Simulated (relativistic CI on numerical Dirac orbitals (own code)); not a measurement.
**Inner-shell lines of W59+**

Computed by Dirac-Coulomb-Breit CI, separate exchange-only KLI orbitals for each configuration, model QED, valence Slater integrals scaled by 0.9 (own radial code, finite nucleus).

Configuration list (outside the closed core 1s2 2s2): 2p6.3s2.3p3, 2p5.3s2.3p3.3d, 2p5.3s2.3p3.4s, 2p5.3s2.3p3.4d, 2p6.3s.3p4, 2p5.3s.3p4.4s. Levels of other configurations are missing.

The table holds the strongest lines. The upper levels have an inner-shell vacancy. Auger decay, open to those above the ionisation limit, is not computed, and radiative decays to configurations outside the model are missing too. Absolute energies can be off by a few tenths of a per cent, and at this charge the scaling can make term splittings too narrow, so close lines can change order. LS names give the leading component, which can be well under half, for lower levels too. Brackets number the levels in order of energy.

```csv
λ (Å),Upper,Lower,A (s⁻¹),gA (s⁻¹)
1.38986,2p5.3s2.3p3.3d 4P_5/2 [90],2p6.3s2.3p3 4S°_3/2 [2],8.82e+14,5.29e+15
1.38819,2p5.3s2.3p3.3d 2D_5/2 [139],2p6.3s2.3p3 2P°_3/2 [8],1.73e+15,1.04e+16
1.38765,2p5.3s2.3p3.3d 2D_5/2 [37],2p6.3s2.3p3 2P°_3/2 [1],1.67e+15,1.00e+16
1.38763,2p5.3s2.3p3.3d 2F_7/2 [105],2p6.3s2.3p3 2D°_5/2 [3],1.21e+15,9.70e+15
1.38722,2p5.3s2.3p3.3d 2P_3/2 [38],2p6.3s2.3p3 2P°_3/2 [1],2.42e+15,9.69e+15
1.38716,2p5.3s2.3p3.3d 2P_1/2 [112],2p6.3s2.3p3 2P°_1/2 [4],2.55e+15,5.11e+15
1.38704,2p5.3s2.3p3.3d 4P_5/2 [103],2p6.3s2.3p3 4S°_3/2 [2],9.35e+14,5.61e+15
1.38688,2p5.3s2.3p3.3d 2D_3/2 [113],2p6.3s2.3p3 2P°_1/2 [4],2.37e+15,9.46e+15
1.3864,2p5.3s2.3p3.3d 2D_5/2 [109],2p6.3s2.3p3 2D°_5/2 [3],1.15e+15,6.89e+15
1.38616,2p5.3s2.3p3.3d 2D_5/2 [110],2p6.3s2.3p3 2D°_5/2 [3],1.11e+15,6.68e+15
1.38598,2p5.3s2.3p3.3d 4P_3/2 [104],2p6.3s2.3p3 4S°_3/2 [2],2.02e+15,8.10e+15
1.38598,2p5.3s2.3p3.3d 2P_3/2 [140],2p6.3s2.3p3 2P°_3/2 [8],2.59e+15,1.03e+16
1.38588,2p5.3s2.3p3.3d 2P_3/2 [111],2p6.3s2.3p3 2D°_5/2 [3],2.28e+15,9.12e+15
1.3842,2p5.3s2.3p3.3d 2D_5/2 [144],2p6.3s2.3p3 2P°_3/2 [8],8.44e+14,5.06e+15
1.38383,2p5.3s2.3p3.3d 2F_7/2 [115],2p6.3s2.3p3 2D°_5/2 [3],6.75e+14,5.40e+15
1.21554,2p5.3s2.3p3.3d 2F_7/2 [169],2p6.3s2.3p3 2D°_5/2 [3],1.16e+15,9.28e+15
1.21509,2p5.3s2.3p3.3d 2D_3/2 [149],2p6.3s2.3p3 2P°_3/2 [1],1.52e+15,6.06e+15
1.21469,2p5.3s2.3p3.3d 2D_5/2 [150],2p6.3s2.3p3 2P°_3/2 [1],1.56e+15,9.35e+15
1.21335,2p5.3s2.3p3.3d 2D_5/2 [207],2p6.3s2.3p3 2P°_3/2 [8],1.57e+15,9.43e+15
1.2132,2p5.3s2.3p3.3d 2P_3/2 [208],2p6.3s2.3p3 2P°_3/2 [8],1.54e+15,6.16e+15
```

The calculation behind this took 1.6 s of wall time on one thread (processor not recorded).
